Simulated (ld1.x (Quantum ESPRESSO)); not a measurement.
# Ca (Z = 20): ultrasoft pseudisation with PBEsol, scalar-relativistic reference atom.

The input file (ld1.x (Quantum ESPRESSO) 7.5):

```
&input
   title='Ca', zed=20., rel=1, dft='PBESOL', iswitch=3,
   config='[Ar] 3d0 4s2 4p0',
   nld=3, rlderiv=3.75, eminld=-4.0, emaxld=5.0, deld=0.02
 /
 &inputp
   pseudotype=3, tm=.true., lloc=-2, rcloc=3.05,
   nlcc=.true., rcore=1.00,
   which_augfun='PSQ', rmatch_augfun_nc=.true.,
   file_pseudopw='Ca.UPF', file_wfcaegen='ae.wfc', file_wfcncgen='nc.wfc', file_beta='beta', file_chi='chi', file_wfcusgen='us.wfc'
 /
6
4S  1  0   2.00   0.00  2.10  2.50  0.0
4S  1  0   0.00   0.20  2.10  2.50  0.0
3P  2  1   6.00   0.00  1.75  2.10  0.0
4P  3  1   0.00   0.00  1.75  2.10  0.0
3D  3  2   0.00   0.00  2.75  3.45  0.0
3D  3  2   0.00   4.10  2.75  3.45  0.0
 &test
   configts(1)='3p6 3d0 4s2 4p0'
 /
```

Command:

```bash
ld1.x < Ca.in > Ca.out
```

Output (shortened: banner, matrices, multipoles, cross overlaps and the repeated all-electron block are left out):

```
[... start of the log left out ...]
      Wfc-us  4S rcutus= 2.470  Estimated cut-off energy=    19.87 Ry
      Wfc-us  3P rcutus= 2.126  Estimated cut-off energy=    18.66 Ry
      Wfc-us  4P rcutus= 2.126  Estimated cut-off energy=    35.02 Ry
      Wfc-us  3D rcutus= 3.419  Estimated cut-off energy=     9.86 Ry
      Wfc-us  3D rcutus= 3.419  Estimated cut-off energy=    18.49 Ry

     Q pseudized with Bessel functions
     Expected ecutrho=     145.0534 due to l1=  1   l2=  2

       Warning: n=1, l=0 expected 0 nodes, found 1
       Setting wfc to zero for this iteration
       (This warning will only be printed once per wavefunction)

       Zero norm: self consistency problem; state:  3 (l=  0, j=0.0)

     ------------------- End of pseudopotential generation -------------------

     Computing logarithmic derivative in   3.75481

       Warning: n=2, l=1 expected 0 nodes, found 1
       Setting wfc to zero for this iteration
       (This warning will only be printed once per wavefunction)

       Zero norm: self consistency problem; state:  1 (l=  1, j=0.0)
       Zero norm: self consistency problem; state:  3 (l=  0, j=0.0)
       Zero norm: self consistency problem; state:  1 (l=  1, j=0.0)
       Zero norm: self consistency problem; state:  3 (l=  0, j=0.0)
       Zero norm: self consistency problem; state:  1 (l=  1, j=0.0)
       Zero norm: self consistency problem; state:  3 (l=  0, j=0.0)

 %%%%%%%%%%%%%%%%%%%%%%%%%%%%%%%%%%%%%%%%%%%%%%%%%%%%%%%%%%%%%%%%%%%%%%%%%%%%%%
     Error in routine run_pseudo (1):
     Errors in PS-KS equation
 %%%%%%%%%%%%%%%%%%%%%%%%%%%%%%%%%%%%%%%%%%%%%%%%%%%%%%%%%%%%%%%%%%%%%%%%%%%%%%

     stopping ...
```

The run stopped because the pseudo-atom solver did not find the valence states with the expected number of nodes, which is the usual sign of a ghost state.

The run took about 0.85 s on one core of a shared server CPU.
